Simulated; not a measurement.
# Energy profile

The step: CH₄MgO ([CH3][Mg][OH]) + CH₄ → C₂H₆Mg ([CH3][Mg][CH3]) + H₂O (still joined by a long Mg–O bond); bonds formed: Mg1–C5, O2–H4; bonds broken: H4–C5; bonds weakened to dative contacts: Mg1–O2 (atoms numbered as in the saddle structure below).

```tsv
atom	x (Å)	y (Å)	z (Å)
Mg1	0.3249	0.0716	0.2750
O2	0.6583	1.7386	-0.7111
C3	0.8943	-1.0197	1.9516
H4	-0.1837	1.1491	-1.2049
C5	-1.0977	-0.0770	-1.4419
H6	0.5771	2.6924	-0.7063
H7	1.9797	-1.1581	1.9996
H8	0.5986	-0.5253	2.8834
H9	0.4434	-2.0174	1.9636
H10	-1.9952	-0.2989	-0.8488
H11	-0.7367	-1.0320	-1.8465
H12	-1.4629	0.4767	-2.3138
```

Electronic energies by CCSD(T) at an estimated basis limit (MP2 extrapolated from triple and quadruple zeta, plus CCSD(T) − MP2 in triple zeta), on PBE0-D4/def2-TZVP structures; C₂H₈MgO, singlet; no counterpoise correction. Computed with an electronic-structure code (basis: def2-TZVPP and def2-QZVPP); correlated methods freeze the cores. The outer core shell of Li, Na, Mg and K is correlated. The def2 sets are not built for correlating such inner shells, so the correlated values are less sure here. Extrapolation: Hartree–Fock as exp(−7.88 √X), correlation as X^−2.97.

Q: Give the profile in kcal/mol, counted from the separated reactants. (Judge from chemistry; the value comes from the calculation.)

A: The calculation gives:
| point | kcal/mol |
| --- | --- |
| separated: CH₄MgO (linked as [CH3][Mg][OH]; Mg1, O2, C3, H6, H7, H8, H9; singlet) + CH₄ (H4, C5, H10, H11, H12; singlet) | 0.00 |
| start structure | -3.43 |
| saddle | 27.21 |
| end structure | 18.54 |
| separated: C₂H₆Mg (linked as [CH3][Mg][CH3]; Mg1, C3, C5, H7, H8, H9, H10, H11, H12; singlet) + H₂O (O2, H4, H6; singlet) | 33.98 |

No T1 diagnostic of these runs exceeds 0.010.

For scale, one of the runs: CCSD(T)/def2-TZVPP, 237 basis functions (an equivalent command: `dft run in.yaml --threads 4`). Hardware: 4 CPU threads, shared host. Wall time 120 s; peak host memory 4.9 GiB.
